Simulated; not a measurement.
Reaction (formal exchange of groups at a Ga–Si bond): `[NH2][GaH][SiH2]O` + `CCOCF` → `C[CH2][GaH][NH2]` + `O[SiH2]OCF`

Calculated with an electronic-structure code (gas phase, PBE0-D4/def2-TZVP geometries, no zero-point term in ΔE). CCSD(T)/CBS is the MP2 limit (def2-TZVPP, def2-QZVPP) plus CCSD(T) − MP2 in def2-TZVPP, frozen cores. Functionals use def2-TZVPP. B3LYP here is the variant with VWN-RPA as its local correlation; programs differ in this. For Ga outer-core shells are correlated without core-valence functions, which leaves a few kJ/mol of doubt a bond. Scalar relativity is left out up to krypton. One conformer a species, not always the lowest.

CCSD(T)/CBS gives -151.4 kJ/mol.

(1) Another level gave -149.2 kJ/mol. Which?
A. MP2/def2-TZVPP
B. HF/def2-TZVPP
C. PBE/def2-TZVPP
D. B3LYP-D4/def2-TZVPP

Largest T1 diagnostic among the species: 0.014.

## Answers

(1) B. HF/def2-TZVPP -149.2, PBE -121.7, MP2/def2-TZVPP -161.5, B3LYP-D4 -140.4 kJ/mol.

From PBE to PBE0 (25 % exact exchange), in def2-TZVPP and without D4, ΔE moves by −8.2 kJ/mol. The D4 term adds −4.0 kJ/mol with B3LYP and −2.0 kJ/mol with PBE0; it sums over pairs of atoms, weighted by their polarisabilities, and B3LYP, whose exchange is more repulsive, gets the larger term.

CCSD(T)/CBS has its own doubt, a few kJ/mol and more with outer-core shells, so smaller differences from it don't rank the levels.

Wall-clock times of runs on species here (10 to 12 atoms): PBE0-D4/def2-TZVPP single point (4 runs), 1.9 to 3.9 s each; MP2/def2-QZVPP single point (4 runs), 17 to 27 s each; PBE0-D4/def2-TZVP relaxation (4 runs), 18 s to 2.8 min each; CCSD(T)/def2-TZVPP single point (4 runs), 2.2 to 3.5 min each. They ran on 4 threads of various Arm Neoverse processors. The hosts were shared, so the times are rough. The program was a development build.
